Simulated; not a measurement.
Reactions of `CCC(C)Br`.

Calculated with an electronic-structure code (gas phase, PBE0-D4/def2-TZVP geometries, no zero-point term in ΔE). CCSD(T)/CBS is the MP2 limit (def2-TZVPP, def2-QZVPP) plus CCSD(T) − MP2 in def2-TZVPP, frozen cores. This one scheme is used for every species. Elements past krypton have def2 core potentials. For As, Br, Sc, Se, Sn outer-core shells are correlated without core-valence functions, which leaves a few kJ/mol of doubt a bond. Scalar relativity is left out up to krypton. Each species was taken in one conformer, which may not be the lowest.

```json
{"reaction": "`CCC(C)Br` + `[NH2][SnH]([F])[Cl]` → `C[NH][SnH]([F])[Cl]` + `CCCBr`", "CCSD/CBS(def2) (kJ/mol)": "53", "CCSD(T)/CBS(def2) (kJ/mol)": "54"}
{"reaction": "`CCC(C)Br` + `N[AsH2]` → `CC[AsH]N` + `CCBr`", "CCSD/CBS(def2) (kJ/mol)": "-7", "CCSD(T)/CBS(def2) (kJ/mol)": "-6"}
{"reaction": "`CCC(C)Br` + NH₃ → `CCN` + `CCBr`", "CCSD/CBS(def2) (kJ/mol)": "48", "CCSD(T)/CBS(def2) (kJ/mol)": "51"}
{"reaction": "`CCC(C)Br` + `[NH2][Sc]([OH])[OH]` → `C[O][Sc]([NH2])[OH]` + `CC(C)Br`", "CCSD/CBS(def2) (kJ/mol)": "53", "CCSD(T)/CBS(def2) (kJ/mol)": "54"}
{"reaction": "`CCC(C)Br` + `[SiH3][SeH]` → `C[Se][SiH3]` + `CCCBr`", "CCSD/CBS(def2) (kJ/mol)": "18", "CCSD(T)/CBS(def2) (kJ/mol)": "18"}
{"reaction": "`CCC(C)Br` + propane → `CCCC(C)CC` + HBr", "CCSD/CBS(def2) (kJ/mol)": "3", "CCSD(T)/CBS(def2) (kJ/mol)": "3"}
{"reaction": "`CCC(C)Br` + `OC(F)[SiH3]` → `C[SiH2]C(O)F` + `CC(C)Br`", "CCSD/CBS(def2) (kJ/mol)": "-45", "CCSD(T)/CBS(def2) (kJ/mol)": "-45"}
```

Largest T1 diagnostic: 0.016, for `[NH2][Sc]([OH])[OH]`.

Wall-clock times of runs on species here (2 to 23 atoms): PBE0-D4/def2-TZVPP single point (19 runs), 0.46 to 7 s each on 2 to 4 threads, plus one NVIDIA H100 GPU for 3 of the runs; PBE0-D4/def2-TZVP vibrational analysis (15 runs), 3.5 s to 4 min each on 2 to 4 threads, plus one NVIDIA H100 GPU for 2 of the runs. They ran on various AMD EPYC, Arm Neoverse and Intel Xeon processors (where recorded). Some hosts and some GPUs were shared with other jobs. The program was a development build.
